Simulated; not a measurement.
Species: Au+. Configuration: [Xe] 4f14 5d10 (the NIST ground configuration).

Calculated with a radial shooting solver on a logarithmic mesh with Libxc functionals: scalar-relativistic Kohn-Sham, LDA (Slater exchange, VWN5 correlation), spin-polarised, spherical densities, point nucleus.

Energy parts (hartree):
part                       energy
total                 -19001.0391
kinetic                21259.9704
electron-nucleus      -47270.0805
Hartree                 7360.6926
exchange-correlation    -351.6216

Orbitals (lengths in bohr, moments of r in powers of bohr; r(max) is where P^2 peaks; r(90%) holds 90 % of the orbital's charge):
orbital,occ.,eigenvalue (hartree),r(max),r(90%),<r>,<r^2>
1s,2,-2966.854,0.01042,0.0308,0.01687,0.0003934
2s,2,-523.7699,0.06020,0.111,0.07115,0.005999
2p,6,-452.9679,0.04982,0.105,0.06426,0.005049
3s,2,-123.8499,0.1697,0.270,0.1840,0.03871
3p,6,-103.3194,0.1691,0.277,0.1852,0.03978
3d,10,-81.36609,0.1376,0.260,0.1677,0.03294
4s,2,-27.10283,0.3827,0.584,0.4073,0.1872
4p,6,-20.36960,0.4029,0.629,0.4339,0.2140
4d,10,-12.28883,0.4104,0.684,0.4586,0.2431
4f,14,-3.31166,0.3749,0.801,0.4988,0.3017
5s,2,-4.31262,0.8469,1.32,0.9261,0.9630
5p,6,-2.52387,0.9519,1.56,1.072,1.303
5d,10,-0.57416,1.216,2.47,1.577,2.962
6s,0,-0.49965,2.234,3.84,2.614,7.733
6p,0,-0.25289,2.970,5.31,3.557,14.45

The highest occupied level is 5d at -15.624 eV. Summed over all electrons, <r^2> = 48.36 bohr^2, which gives a Langevin (diamagnetic) susceptibility term of -38.3 x 10^-6 cm^3/mol.

The run behind this took 0.31 s of wall time on one thread (processor not recorded).
